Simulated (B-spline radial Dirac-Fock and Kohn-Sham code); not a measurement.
**Compton profile of No²⁺**

System: the No²⁺ ion in the configuration [Rn] 5f14.

Input of the calculation (task.json; shells as n, l, electrons):

```json
{"items": [{
  "Z": 102,
  "q": 2,
  "cfg": [[1, 0, 2], [2, 0, 2], [2, 1, 6], [3, 0, 2], [3, 1, 6], [3, 2, 10], [4, 0, 2], [4, 1, 6], [4, 2, 10], [4, 3, 14], [5, 0, 2], [5, 1, 6], [5, 2, 10], [5, 3, 14], [6, 0, 2], [6, 1, 6]],
  "A": 259,
  "rrms": 5.8989,
  "do": ["scatter"],
  "s": [0.0, 0.05, 0.1, 0.15, 0.2, 0.25, 0.3, 0.35, 0.4, 0.45, 0.5, 0.6, 0.7, 0.8, 0.9, 1.0, 1.1, 1.2, 1.4, 1.6, 1.8, 2.0, 2.5, 3.0, 3.5, 4.0, 5.0, 6.0],
  "pz": [0, 0.1, 0.2, 0.3, 0.4, 0.5, 0.6, 0.8, 1.0, 1.2, 1.4, 1.6, 1.8, 2.0, 2.5, 3.0, 4.0, 5.0, 7.0, 10.0, 15.0, 20.0, 30.0, 40.0, 60.0, 100.0],
  "hv_scatter": [1000, 5000, 10000, 20000, 50000, 100000, 200000, 500000]
}]}
```

Command: `python xray_run.py task.json out`

Calculated with a radial atomic solver, using the impulse approximation on configuration-average Dirac-Fock orbitals. pz is in atomic units of momentum; subshell profiles are per electron, for a selection of subshells; open shells are spread over both j values by their weights.

```tsv
pz	J total	J 2p3/2	J 4p1/2	J 5d5/2	J 6p3/2
0	9.750	0.0135	0.0604	0.121	0.389
0.2	9.702	0.0135	0.0604	0.121	0.389
0.3	9.637	0.0135	0.0604	0.121	0.386
0.4	9.537	0.0135	0.0604	0.121	0.380
0.5	9.400	0.0135	0.0603	0.121	0.369
0.6	9.224	0.0135	0.0603	0.121	0.351
0.8	8.772	0.0135	0.0603	0.121	0.299
1	8.240	0.0135	0.0603	0.121	0.233
1.2	7.701	0.0135	0.0603	0.120	0.167
1.4	7.210	0.0135	0.0602	0.120	0.111
1.6	6.787	0.0135	0.0601	0.118	0.0696
1.8	6.428	0.0135	0.0599	0.116	0.0428
2	6.115	0.0135	0.0597	0.113	0.0274
2.5	5.426	0.0135	0.0590	0.101	0.0159
3	4.758	0.0135	0.0577	0.0842	0.0155
4	3.524	0.0135	0.0533	0.0479	0.0101
5	2.668	0.0135	0.0466	0.0219	0.00398
7	1.861	0.0135	0.0295	0.00596	0.00159
10	1.237	0.0133	0.0103	0.00489	0.000840
15	0.6359	0.0127	0.00441	0.00102	0.000178
20	0.3679	0.0114	0.00362	0.000423	0.000131
30	0.1516	0.00798	0.000676	0.000282	1.70e-05
40	0.07463	0.00476	0.000249	9.53e-05	1.24e-05
60	0.02509	0.00140	0.000189	8.98e-06	5.65e-06
100	0.006317	0.000135	3.90e-05	< 1e-6	< 1e-6
```

J(0) = 9.750. The 6p3/2 subshell gives the largest part, 16 %.

Mean momentum ⟨p⟩ by subshell (a.u.): 1s1/2 138, 2s1/2 48.9, 2p1/2 62.8, 2p3/2 46.7, 3s1/2 23.7, 3p1/2 28.1, 3p3/2 23.3, 3d3/2 28.0, 3d5/2 26.7, 4s1/2 12.7, 4p1/2 14.4, 4p3/2 12.4, 4d3/2 14.1, 4d5/2 13.5, 4f5/2 15.0, 4f7/2 14.7, 5s1/2 6.63, 5p1/2 7.16, 5p3/2 6.21, 5d3/2 6.40, 5d5/2 6.13, 5f5/2 5.10, 5f7/2 4.92, 6s1/2 2.73, 6p1/2 2.77, 6p3/2 2.18.
